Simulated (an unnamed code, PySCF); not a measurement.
Donor–acceptor adduct: BGeH5 (SMILES [BH2][GeH3]) (first 7 atoms) with H2O (SMILES O); geometry from B3LYP-D3(BJ)/def2-TZVP, rigid monomers moved along the line of their centres of mass till B1···O8 is 1.92 Å.
(charge 0, multiplicity 1):
```xyz
10

B      1.2228     0.2876     0.8022
Ge    -0.6192    -0.0185    -0.1290
H      2.0332    -0.5662     0.5876
H      1.6274     1.4131     0.7644
H     -0.5644     0.0266    -1.6702
H     -1.2459    -1.3967     0.2370
H     -1.7065     1.0102     0.2943
O      1.0552     0.0845     2.7067
H      0.6842    -0.7918     2.8820
H      0.4196     0.7395     3.0275
```

Counterpoise-corrected where a basis set is named; no monomer relaxation.

Frozen-core correlation. Filled d and f shells under p-block atoms count as core. CBS: X⁻³ extrapolation of the correlation energy, Hartree–Fock from the larger set.

Run with the unnamed code (Gaussian basis) for Hartree–Fock, density functionals and correlated methods; PySCF for the dispersion terms.

PBE/def2-TZVPPD gives -97.9 kJ/mol for the interaction energy.

Predict the shift from PBE, with its sign, for: PBE-D3(BJ)/def2-TZVPPD, r2SCAN/def2-TZVPPD, PBE0/def2-TZVPPD, wB97M-V/def2-TZVPPD, MP2/CBS(aug-cc-pVDZ, aug-cc-pVTZ), MP2/CBS(aug-cc-pVDZ, aug-cc-pVTZ) + ΔCCSD(T)/aug-cc-pVDZ.

PBE-D3(BJ)/def2-TZVPPD -5.3; r2SCAN/def2-TZVPPD -3.9; PBE0/def2-TZVPPD 1.2; wB97M-V/def2-TZVPPD 0.2; MP2/CBS(aug-cc-pVDZ, aug-cc-pVTZ) 3.5; MP2/CBS(aug-cc-pVDZ, aug-cc-pVTZ) + ΔCCSD(T)/aug-cc-pVDZ 7.2 kJ/mol. 4 of 6 lie above PBE; the widest gap is to MP2/CBS(aug-cc-pVDZ, aug-cc-pVTZ) + ΔCCSD(T)/aug-cc-pVDZ.

The unnamed code is a quantum-chemistry and plane-wave program.
